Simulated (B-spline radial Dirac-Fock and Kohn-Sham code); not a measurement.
**Form factor and incoherent scattering function of Lr⁹⁷⁺**

System: lawrencium as Lr⁹⁷⁺, configuration [He] 2s2 2p2.

The run's input, task.json:

```json
{"items": [{
  "Z": 103,
  "q": 97,
  "cfg": [[1, 0, 2], [2, 0, 2], [2, 1, 2]],
  "A": 266,
  "rrms": 5.9465,
  "do": ["scatter"],
  "s": [0.0, 0.07, 0.09, 0.11, 0.13, 0.16, 0.19, 0.23, 0.28, 0.34, 0.41, 0.5, 0.61, 0.74, 0.9, 1.1, 1.33, 1.62, 1.97, 2.39, 2.91, 3.53, 4.3],
  "pz": [0, 0.1, 0.14, 0.2, 0.29, 0.41, 0.59, 0.84, 1.2, 1.7, 2.4, 3.4, 4.9, 7.0, 9.9, 14.0, 20.0, 29.0, 41.0, 58.0, 83.0],
  "hv_scatter": [2000, 8047.8, 10000, 17479.3, 20000, 30000, 50000, 1000000]
}]}
```

Command: `python xray_run.py task.json out`

These are calculated numbers from an atomic code on a B-spline grid; the model is relativistic Hartree-Fock (Dirac-Fock) wave functions, averaged over the configuration. f₀ is the Fourier transform of the spherical electron density, S the Waller-Hartree incoherent function, and s = sin θ/λ.

| s (Å⁻¹) | f₀ | S |
| --- | --- | --- |
| 0 | 6.000 | 0.000 |
| 0.07 | 6.000 | 0.001 |
| 0.09 | 5.999 | 0.001 |
| 0.11 | 5.999 | 0.001 |
| 0.13 | 5.999 | 0.002 |
| 0.16 | 5.998 | 0.003 |
| 0.19 | 5.997 | 0.004 |
| 0.23 | 5.996 | 0.006 |
| 0.28 | 5.994 | 0.009 |
| 0.34 | 5.991 | 0.013 |
| 0.41 | 5.987 | 0.019 |
| 0.5 | 5.981 | 0.028 |
| 0.61 | 5.972 | 0.042 |
| 0.74 | 5.959 | 0.061 |
| 0.9 | 5.940 | 0.090 |
| 1.1 | 5.910 | 0.133 |
| 1.33 | 5.869 | 0.193 |
| 1.62 | 5.808 | 0.283 |
| 1.97 | 5.719 | 0.411 |
| 2.39 | 5.594 | 0.589 |
| 2.91 | 5.414 | 0.839 |
| 3.53 | 5.169 | 1.168 |
| 4.3 | 4.834 | 1.599 |

f₀ starts at the number of electrons, 6. The sum of ⟨r²⟩ over the electrons is 0.01022 bohr².
